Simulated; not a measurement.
`B[SiH2][InH2]` + `ClCI` → `BC(Cl)I` + `[SiH3][InH2]`  (formal exchange of groups at a B–Si bond)

Computed with an electronic-structure code on PBE0-D4/def2-TZVP structures; ΔE is electronic, products minus reactants. CCSD(T)/CBS is the MP2 limit (def2-TZVPP, def2-QZVPP) plus CCSD(T) − MP2 in def2-TZVPP, frozen cores. DFT in def2-TZVPP. B3LYP here is the variant with VWN-RPA as its local correlation; programs differ in this. def2 core potentials past Kr. For I, In outer-core shells are correlated without core-valence functions, which leaves a few kJ/mol of doubt a bond. Close contacts that the SMILES don't draw, and that count in the energies: I···B 2.47 Å in `BC(Cl)I`.

`B[SiH2][InH2]`:

Cartesian coordinates in Å:
```
B 0.869 -1.013 -0.157
Si 0.153 0.181 -1.429
In -0.663 0.507 1.164
H 1.889 -0.743 0.413
H 0.304 -2.043 0.084
H -1.143 -0.010 -2.133
H 0.715 1.520 -1.745
H -0.350 -0.228 2.686
H -1.774 1.830 1.116
```

`ClCI`:

Z-matrix (Å, degrees):
```
C
Cl 1 1.754
I 1 2.135 2 113.9
H 1 1.085 2 109.1 3 -118.9
H 1 1.085 2 109.1 3 118.9
```

`BC(Cl)I`:

Cartesian coordinates in Å:
```
B 0.553 0.696 -0.133
C -0.112 -0.641 0.264
Cl -0.876 -0.862 1.802
I -1.509 0.061 -1.335
H 1.399 0.662 -0.975
H 0.306 1.677 0.496
H 0.238 -1.593 -0.120
```

`[SiH3][InH2]`:

Z-matrix (Å, degrees):
```
Si
In 1 2.575
H 1 1.491 2 110.1
H 1 1.488 2 113.2 3 -120.7
H 1 1.491 2 110.5 3 118.3
H 2 1.730 1 119.9 3 -61.8
H 2 1.729 1 122.1 3 118.0
```

| level | ΔE (kJ/mol) |
| --- | --- |
| B3LYP-D4 | -35.6 |
| PBE-QIDH | -32.8 |
| CCSD/def2-SVP | -40.8 |
| HF/def2-QZVPP | -59.8 |

Q: What does CCSD(T)/CBS give? (An estimate is asked.)

A: The calculation gave: -30.0 kJ/mol. The listed levels differ from it by -5.6, -2.8, -10.8, -29.8 kJ/mol.

Largest T1 diagnostic among the species: 0.015.

In def2-TZVPP, CCSD(T) changes the Hartree–Fock value by +27.1 kJ/mol (the triples alone add +2.7 kJ/mol) and MP2 changes it by +25.6 kJ/mol. From BLYP to BHLYP (50 % exact exchange), in def2-TZVPP and without D4, ΔE moves by −10.7 kJ/mol. At CCSD(T), def2-SVP lies −8.9 kJ/mol from the extrapolated value and def2-TZVPP −2.5 kJ/mol.

CCSD(T)/CBS has its own doubt, a few kJ/mol and more with outer-core shells, so smaller differences from it don't rank the levels.

Wall times of runs on species here (5 to 9 atoms): CCSD(T)/def2-SVP single point (4 runs), 0.8 to 5.5 s each; PBE0-D4/def2-TZVPP single point (4 runs), 1.1 to 4.1 s each; B3LYP-D4/def2-TZVPP single point (4 runs), 1.6 to 6.5 s each; PBE0-D4/def2-TZVP relaxation (4 runs), 8 to 38 s each; CCSD(T)/def2-TZVPP single point (4 runs), 8 s to 2.4 min each; PBE0-D4/def2-TZVP vibrational analysis (4 runs), 19 s to 2.5 min each. They ran on 2 to 4 threads of Arm Neoverse V1 or Arm Neoverse V2 (where recorded). Some hosts were shared with other jobs. The program was a development build.
